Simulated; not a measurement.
Reactions of `[SiH3][CH2][SnH2][Cl]`.

Calculated with an electronic-structure code (gas phase, PBE0-D4/def2-TZVP geometries, no zero-point term in ΔE). CCSD(T)/CBS adds triple-zeta CCSD(T) − MP2 to the extrapolated MP2 energy (def2 sets, frozen cores). This one scheme is used for every species. DFT in def2-TZVPP. def2 core potentials past Kr. For Ge, Se, Sn outer-core shells are correlated without core-valence functions, which leaves a few kJ/mol of doubt a bond. Scalar relativity is left out up to krypton. Each species was taken in one conformer, which may not be the lowest.

```csv
reaction,CCSD(T)/CBS(def2) (eV)
`[SiH3][CH2][SnH2][Cl]` + `OC[SiH2]Cl` → `[SiH3]OC[SiH2]Cl` + `[CH3][SnH2][Cl]`,?
`[SiH3][CH2][SnH2][Cl]` + `C#[C][Al]([CH3])[F]` → `C#[C][SnH2][Cl]` + `[CH3][Al]([F])[CH2][SiH3]`,0.34
`[SiH3][CH2][SnH2][Cl]` + `OC[SeH]` → `O[CH2][SnH2][Cl]` + `[SiH3]C[SeH]`,?
`[SiH3][CH2][SnH2][Cl]` + `O[Si]S` → `[SiH3]O[Si]S` + `[CH3][SnH2][Cl]`,-1.00
`[SiH3][CH2][SnH2][Cl]` + `S[SiH]1C=C1` → `[SiH3][CH2][SnH2][SH]` + `Cl[SiH]1C=C1`,-0.06
`[SiH3][CH2][SnH2][Cl]` + `[CH3][AlH][SiH2]F` → `[CH3][SnH2][CH2][SiH3]` + `F[SiH2][AlH][Cl]`,?
`[SiH3][CH2][SnH2][Cl]` + H–F → `FC[SiH3]` + `[Cl][SnH3]`,1.29
`[SiH3][CH2][SnH2][Cl]` + `FB(Cl)[SeH]` → `[Cl][SnH2][SeH]` + `FB(Cl)C[SiH3]`,-0.51
`[SiH3][CH2][SnH2][Cl]` + `O[B](F)[GeH3]` → `O[B](F)[GeH2][SiH3]` + `[CH3][SnH2][Cl]`,-0.20
`[SiH3][CH2][SnH2][Cl]` + `[F][AlH][SH]` → `[F][Al]([SiH3])[SH]` + `[CH3][SnH2][Cl]`,-0.06
```

Task: Fill in the missing values. (An estimate is asked.)

Result: The calculation gave: `[SiH3][CH2][SnH2][Cl]` + `OC[SiH2]Cl` → `[SiH3]OC[SiH2]Cl` + `[CH3][SnH2][Cl]`: -0.86 eV; `[SiH3][CH2][SnH2][Cl]` + `OC[SeH]` → `O[CH2][SnH2][Cl]` + `[SiH3]C[SeH]`: +0.39 eV; `[SiH3][CH2][SnH2][Cl]` + `[CH3][AlH][SiH2]F` → `[CH3][SnH2][CH2][SiH3]` + `F[SiH2][AlH][Cl]`: -0.58 eV.

Largest T1 diagnostic: 0.015, for `O[Si]S`.

Wall-clock times of runs on species here (2 to 14 atoms): PBE0-D4/def2-TZVPP single point (28 runs), 0.15 to 8.5 s each on 2 to 4 threads, plus one NVIDIA H100 GPU for one of the runs; PBE0-D4/def2-TZVP vibrational analysis (19 runs), 1.2 s to 2.6 min each on 2 threads. They ran on various AMD EPYC, Arm Neoverse and Intel Xeon processors (where recorded). Some hosts and some GPUs were shared, and the program was a development build.
